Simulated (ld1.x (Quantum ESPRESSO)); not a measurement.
## How hard is this curium TM potential?

curium (Cm), norm-conserving Troullier–Martins (Kleinman–Bylander form), made with ld1.x (Quantum ESPRESSO) 7.5 (PBEsol, scalar-relativistic). Core [Xe] 4f14 5d10 5f7, reference 6s2 6p6 6d1 7s1.5 7p0 (charge +0.5). Waves: 6s (bound): rc 1.45 bohr; 6p (bound): rc 1.55 bohr; 6d (bound): rc 3.60 bohr; 6f channel at 0.1 Ry: rc 3.75 bohr. Local part: all-electron potential smoothed inside 2.30 bohr (lloc = -2). Core correction: a·sin(br)/r model core, default radius (core density twice the valence density).

Occupied shells without a wave of their own: 7s. They enter only through the test configuration that unscreens the potential, and ld1.x also counts them in the model core charge.

The pseudo-atom Hamiltonian at the reference potential is diagonalised in spherical Bessel functions j_l(qr) that vanish at 20 bohr, with q² up to the cutoff. All-electron valence levels (Ry): 6s -4.3503, 7s -0.5259, 6p -2.1356, 7p -0.2326, 6d -0.3549.

Task: How do the lowest levels (Ry) of each channel move with the cutoff, and are there ghosts?

Result:

| cutoff (Ry) | s #1 | s #2 | s #3 | p #1 | p #2 | p #3 | d #1 | d #2 | f #1 | f #2 | Σ f·Δε (mRy) |
| --- | --- | --- | --- | --- | --- | --- | --- | --- | --- | --- | --- |
| 8 | -3.8770 | -0.6030 | -0.1178 | -2.0314 | -0.2276 | -0.0336 | -0.3437 | -0.0356 | 0.0193 | 0.1183 | 1607.8 |
| 12 | -3.9971 | -0.6173 | -0.1241 | -2.0430 | -0.2316 | -0.0348 | -0.3545 | -0.0367 | 0.0192 | 0.1177 | 1265.9 |
| 18 | -4.2209 | -0.6193 | -0.1273 | -2.0791 | -0.2324 | -0.0350 | -0.3548 | -0.0368 | 0.0192 | 0.1177 | 598.3 |
| 25 | -4.2949 | -0.6194 | -0.1280 | -2.1220 | -0.2343 | -0.0354 | -0.3549 | -0.0368 | 0.0192 | 0.1177 | 192.7 |
| 35 | -4.3029 | -0.6194 | -0.1280 | -2.1310 | -0.2347 | -0.0355 | -0.3549 | -0.0368 | 0.0192 | 0.1177 | 122.6 |
| 50 | -4.3354 | -0.6195 | -0.1284 | -2.1332 | -0.2348 | -0.0355 | -0.3549 | -0.0368 | 0.0192 | 0.1177 | 44.1 |
| 60 | -4.3458 | -0.6196 | -0.1285 | -2.1349 | -0.2349 | -0.0356 | -0.3549 | -0.0368 | 0.0192 | 0.1177 | 13.4 |
| 80 | -4.3483 | -0.6196 | -0.1285 | -2.1354 | -0.2349 | -0.0356 | -0.3549 | -0.0368 | 0.0192 | 0.1177 | 5.3 |
| 100 | -4.3493 | -0.6196 | -0.1286 | -2.1355 | -0.2349 | -0.0356 | -0.3549 | -0.0368 | 0.0192 | 0.1177 | 2.4 |
| 120 | -4.3502 | -0.6196 | -0.1286 | -2.1355 | -0.2349 | -0.0356 | -0.3549 | -0.0368 | 0.0192 | 0.1177 | 0.4 |
| 160 | -4.3503 | -0.6196 | -0.1286 | -2.1355 | -0.2349 | -0.0356 | -0.3549 | -0.0368 | 0.0192 | 0.1177 | 0.1 |
| 400 | -4.3504 | -0.6196 | -0.1286 | -2.1355 | -0.2349 | -0.0356 | -0.3549 | -0.0368 | 0.0192 | 0.1177 | 0.0 |

Result: no extra level below or beside the all-electron valence levels (s, p, d, f tested); 10 mRy is reached at 70 Ry and 1 mRy at 120 Ry.

The potential misses its own reference levels by up to 1.3 eV, so it is not fit for use. ld1.x takes every shell without a wave as core, so the model core holds the 7s electrons as well and exchange and correlation see them twice. This cancels in the reference configuration, but the file is broken for other ones, and its errors say nothing about a proper core correction. Its largest configuration-test error is -3594 meV.

Timing: the calculation behind this took 2.9 s of wall time on one thread (processor not recorded).
